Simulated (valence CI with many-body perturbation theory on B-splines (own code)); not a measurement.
# Og36+: calculated level list

Calculated by valence CI with perturbative core correlation (CI+MBPT): four valence electrons over a frozen Dirac-Fock core [Xe] 4f14 5d10, a basis of 8 s, 8 p, 9 d, 9 f, 6 g, 3 h, 2 i functions for each j, with the one-electron correlation potential Σ1 (screened to all orders), the two-electron term Σ2, the three-electron term Σ3, Breit, model QED; selected single and double excitations, second order for the rest (own B-spline code, finite nucleus).

No measured spectrum was set against this ion. As an estimate, large intervals hold to a few tenths of a per cent, small ones and those within an open d or f shell to about a per cent. Core correlation moves these levels by up to 15000 cm⁻¹, and in measured spectra 5 to 20 % of such shifts remained as error; rates that hang on mixing are uncertain with them. The start configuration was taken from a lighter ion of the sequence.

Levels 1 to 45 of 66, with energies above the lowest level, (5f5/2^4) J=4. "Leading %" is the weight of the configuration and term that name the level; weights of strongly mixed levels are sums over their largest components and can fall short. In the jj column 3d3/2^4 stands for four electrons in 3d with j = 3/2.

```tsv
No.	Configuration	Term	J	E (eV)	Leading %	Leading jj	g	Second component
1	5f4	3H	4	0.000	39	5f5/2^4 (96 %)	0.783	38 % 5f4 5I
2	5f4	3F	2	2.766	39	5f5/2^4 (98 %)	0.853	17 % 5f4 3D
3	5f4	3P	0	9.016	59	5f5/2^4 (97 %)		28 % 5f4 5D
4	5f4	5I	5	10.608	67	5f5/2^3 5f7/2 (97 %)	0.947	26 % 5f4 3H
5	5f4	5I	4	12.245	36	5f5/2^3 5f7/2 (95 %)	0.952	19 % 5f4 3G
6	5f4	5F	1	12.793	59	5f5/2^3 5f7/2 (98 %)	0.266	34 % 5f4 3D
7	5f4	3K	6	13.405	43	5f5/2^3 5f7/2 (93 %)	0.968	28 % 5f4 5I
8	5f4	3G	3	13.754	46	5f5/2^3 5f7/2 (99 %)	0.947	22 % 5f4 5F
9	5f4	5G	2	13.865	40	5f5/2^3 5f7/2 (98 %)	0.783	16 % 5f4 3D
10	5f4	3L	7	13.913	38	5f5/2^3 5f7/2 (97 %)	0.983	34 % 5f4 3K
11	5f4	5G	3	14.199	36	5f5/2^3 5f7/2 (99 %)	1.075	32 % 5f4 3F
12	5f4	3M	8	14.273	35	5f5/2^3 5f7/2 (98 %)	0.994	26 % 5f4 1L
13	5f4	3P	2	15.122	30	5f5/2^3 5f7/2 (96 %)	1.299	20 % 5f4 5S
14	5f4	3I	5	16.281	24	5f5/2^3 5f7/2 (96 %)	1.049	24 % 5f4 3G
15	5f4	3F	4	17.821	29	5f5/2^3 5f7/2 (95 %)	1.111	24 % 5f4 1G
16	5f4	5D	1	18.985	60	5f5/2^3 5f7/2 (98 %)	1.496	40 % 5f4 3P
17	5f4	5G	4	20.453	21	5f5/2^3 5f7/2 (87 %)	1.083	20 % 5f4 3G
18	5f4	3H	6	20.847	30	5f5/2^3 5f7/2 (94 %)	1.048	23 % 5f4 1I
19	5f3 6s	5I°	4	21.782	62	5f5/2^3 6s (96 %)	0.687	31 % 5f3 6s 3H°
20	5f4	3F	3	22.043	26	5f5/2^3 5f7/2 (88 %)	1.140	22 % 5f4 5D
21	5f4	3G	5	22.045	26	5f5/2^3 5f7/2 (83 %)	1.105	24 % 5f4 3H
22	5f4	5D	2	22.080	36	5f5/2^3 5f7/2 (84 %)	1.253	15 % 5f4 3P
23	5f4	5I	6	22.940	60	5f5/2^2 5f7/2^2 (95 %)	1.017	26 % 5f4 3K
24	5f3 6s	5I°	5	23.538	28	5f5/2^3 6s (96 %)	0.953	27 % 5f3 6s 3I°
25	5f4	5I	7	24.513	48	5f5/2^2 5f7/2^2 (94 %)	1.049	33 % 5f4 3L
26	5f4	3M	8	25.266	39	5f5/2^2 5f7/2^2 (96 %)	1.062	32 % 5f4 3K
27	5f4	3H	4	25.315	26	5f5/2^2 5f7/2^2 (97 %)	1.002	21 % 5f4 5F
28	5f4	3G	5	25.522	19	5f5/2^2 5f7/2^2 (94 %)	1.079	18 % 5f4 5I
29	5f4	5F	2	25.733	58	5f5/2^2 5f7/2^2 (98 %)	0.975	31 % 5f4 1D
30	5f4	3G	3	25.981	44	5f5/2^2 5f7/2^2 (98 %)	0.961	27 % 5f4 5F
31	5f3 6s	3D°	1	25.990	45	5f5/2^3 6s (96 %)	0.446	38 % 5f3 6s 5F°
32	5f4	3P	1	26.557	62	5f5/2^2 5f7/2^2 (98 %)	1.012	26 % 5f4 5F
33	5f3 6s	3D°	2	26.710	31	5f5/2^3 6s (96 %)	1.155	19 % 5f3 6s 5F°
34	5f4	5S	2	26.717	41	5f5/2^2 5f7/2^2 (94 %)	1.309	22 % 5f4 1D
35	5f4	3M	9	27.214	73	5f5/2^2 5f7/2^2 (100 %)	1.034	27 % 5f4 3L
36	5f4	3F	4	27.309	41	5f5/2^2 5f7/2^2 (96 %)	1.206	20 % 5f4 5F
37	5f4	3L	8	27.485	60	5f5/2^2 5f7/2^2 (98 %)	1.013	34 % 5f4 1L
38	5f4	3P	0	27.757	88	5f5/2^2 5f7/2^2 (99 %)		11 % 5f4 5D
39	5f4	3F	2	27.900	38	5f5/2^2 5f7/2^2 (98 %)	0.745	27 % 5f4 5G
40	5f4	3H	5	27.918	39	5f5/2^2 5f7/2^2 (94 %)	1.037	25 % 5f4 3I
41	5f4	3I	6	28.059	45	5f5/2^2 5f7/2^2 (97 %)	1.030	32 % 5f4 3H
42	5f4	5G	4	28.219	32	5f5/2^2 5f7/2^2 (88 %)	1.072	18 % 5f4 3G
43	5f3 6s	5G°	2	28.388	47	5f5/2^3 6s (95 %)	0.581	35 % 5f3 6s 3F°
44	5f4	3D	3	28.464	36	5f5/2^2 5f7/2^2 (93 %)	1.141	36 % 5f4 3F
45	5f4	3I	7	28.807	37	5f5/2^2 5f7/2^2 (97 %)	1.039	31 % 5f4 1K
```

Where two levels of one J and parity lie close, their mixing, g and order are uncertain.

The ionisation energy to 5f3 4I°_9/2 of the next ion comes out as 1137.7 eV. All 66 levels together are meant to be complete up to 35.334 eV.

Timing: the calculation behind this took 7 min of wall time on one thread of Arm Neoverse V1. The host was shared, so the time is rough.
